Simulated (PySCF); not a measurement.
What settings do to a single point of [Gd(S2)2]−

The sound run of [Gd(S2)2]− (singlet in the valence; each metal's 4f electrons, 7 of them, lie in its core potential, out of spins and levels) uses PySCF 2.14.0, RKS B3LYP, Gd lcecp-1-SVP with ECP53, S def2-SVP; non-relativistic Hamiltonian with scalar-relativistic core potentials where named; density fitting; no spin-orbit coupling, grid (50, 194), threshold 1e-8 Eh and 55 cycles, at the relaxed geometry:

```xyz
5

Gd    0.0000    0.0000    0.0000
S     0.7822    0.7822    2.3972
S    -0.7822   -0.7822    2.3972
S     0.7822   -0.7822   -2.3972
S    -0.7822    0.7822   -2.3972
```

There Gd1 has a Mulliken charge of 0.62 e and the dipole about the centre of mass is 0.00 D. Each run below changes one thing and starts from free metal ions and neutral atoms unless it says otherwise; with 55 cycles, smearing, a level shift and second-order steps follow where DIIS fails, and their cycles count. Energy shifts count from the sound run. On f atoms grids over 110 angular points are at least (60, 302).

```json
{"change": "all coordinates × 1.05", "outcome": "converged", "cycles": "10", "energy shift (eV)": "0.37", "largest force component (eV/Å)": "0.88", "charge on Gd1 (e)": "0.68", "dipole about the centre of mass (D)": "0.00"}
{"change": "spin (2S) set to 1, limit 100 cycles", "outcome": "refused", "cycles": "–", "energy shift (eV)": "–", "largest force component (eV/Å)": "–", "charge on Gd1 (e)": "–", "dipole about the centre of mass (D)": "–"}
{"change": "threshold 0.0001", "outcome": "converged", "cycles": "7", "energy shift (eV)": "0.0000", "largest force component (eV/Å)": "0.01", "charge on Gd1 (e)": "0.62", "dipole about the centre of mass (D)": "0.00"}
{"change": "grid (10, 14)", "outcome": "converged", "cycles": "10", "energy shift (eV)": "1.62", "largest force component (eV/Å)": "0.77", "charge on Gd1 (e)": "0.80", "dipole about the centre of mass (D)": "0.00"}
```

(1) How does the run with this change end: start from a density of up to 30 smeared cycles (not counted)?

Unsound on purpose, so not properties of the compound: grid (10, 14).

Forces carry noise of the integration grid, about 0.01 to 0.03 eV/Å.

An lcecp potential fixes the number of 4f electrons, so in runs with it no electron can move into or out of that shell.

Answers

(1) outcome converged, cycles 7, energy shift (eV) 0.0000, largest force component (eV/Å) 0.01, charge on Gd1 (e) 0.62, dipole about the centre of mass (D) 0.00.

Timing: 6 of the runs behind this (PySCF; inputs of 5 atoms) needed 2.5 to 17 s of wall time each (median 3.5 s), on 2 threads of Intel Xeon 6975P-C (Granite Rapids). The hosts were shared with other jobs, which can slow a run.
